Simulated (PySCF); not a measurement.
Dipole moment and polarisability of `FC(F)/C=C\[C@@H]1CO1`

Species: C5H6F2O.
Geometry (GFN2-xTB, Å), atoms numbered from 1 in this order:
```
atom  x, y, z in Å
F1     1.8248   -0.6011   -1.2393
C2     1.6693    0.4083   -0.3301
F3     2.9170    0.8847   -0.0963
C4     1.0716   -0.1214    0.9383
C5    -0.2252   -0.2303    1.1962
C6    -1.3637    0.1535    0.3339
C7    -1.5258   -0.3762   -1.0326
O8    -1.1685    0.9508   -0.7992
H9     1.0805    1.2010   -0.8117
H10    1.8026   -0.4564    1.6599
H11   -0.5318   -0.6459    2.1461
H12   -2.2762    0.3759    0.8834
H13   -0.7504   -1.0082   -1.4493
H14   -2.5250   -0.5353   -1.4214
```

Level: wB97X-D/def2-SVPD (PySCF), static field, nuclei fixed, core orbitals frozen in the response. The polarisability tensor in these axes (au):

```
x   76.20  2.36  1.90
y    2.36 50.37  0.18
z    1.90  0.18 61.99
```

**Question.** Diagonalise the tensor; give its mean and Δα, where Δα² is half the sum of the squared differences of the eigenvalues.

**Answer.** Principal values 50.16, 61.75 and 76.67 au; mean 62.86 au = 9.31 Å³ = 10.36 × 10⁻⁴⁰ C²·m²/J; Δα = 23.02 au (37 % of the mean).

**Question.** What is the dipole moment, and where does it point?

**Answer.** (-2.89, -1.16, 1.58) D, 3.49 D in size, pointing from the negative to the positive side. Measured along this direction, the outermost atoms are F3 at the negative end and H12 at the positive end.

**Question.** Give the eigenvalues of the traceless quadrupole moment Θ = ½Σq(3rr − r²1), origin at the centre of nuclear charge.

**Answer.** -5.69, 1.44, 4.25 D·Å. The values depend on the origin, since the dipole doesn't vanish. The electronic extent ⟨r²⟩ about the same centre is 976 bohr², a root-mean-square distance of 2.10 Å for the 62 electrons.

**Question.** Find the Langevin capture rate constant for H3+ (3.023 u) meeting this molecule (120.039 u), k = 2.342 × 10⁻⁹ cm³/s × √(α in Å³ / reduced mass in u).

**Answer.** The reduced mass is 2.95 u, so k = 4.16 × 10⁻⁹ cm³/s. The formula leaves out the permanent dipole, which adds to the capture rate.

**Question.** What would n − 1 = 2πNα be for an ideal gas of these molecules at 500 K and 1 atm, electronic part alone?

**Answer.** N = p/kT = 1.4678 × 10¹⁹ cm⁻³, so n − 1 = 2π × N × 9.31 × 10⁻²⁴ cm³ = 859 × 10⁻⁶ at long wavelengths.

**Question.** In a dilute gas of rigid molecules at 250 K, how does the orientational term μ²/3kT compare with the electronic polarisability?

**Answer.** In Gaussian units μ²/3kT = 117.35 Å³ against 9.31 Å³, a ratio of 12.60; the Debye molar polarisation (4π/3)N_A(α + μ²/3kT) is 319.5 cm³/mol, leaving out the vibrational part.

Isolated species at its GFN2-xTB geometry (one conformer only).

Cost: the TDDFT wB97X-D/def2-SVPD run behind this (14 atoms in its input) took 42 s on one thread (processor not recorded).
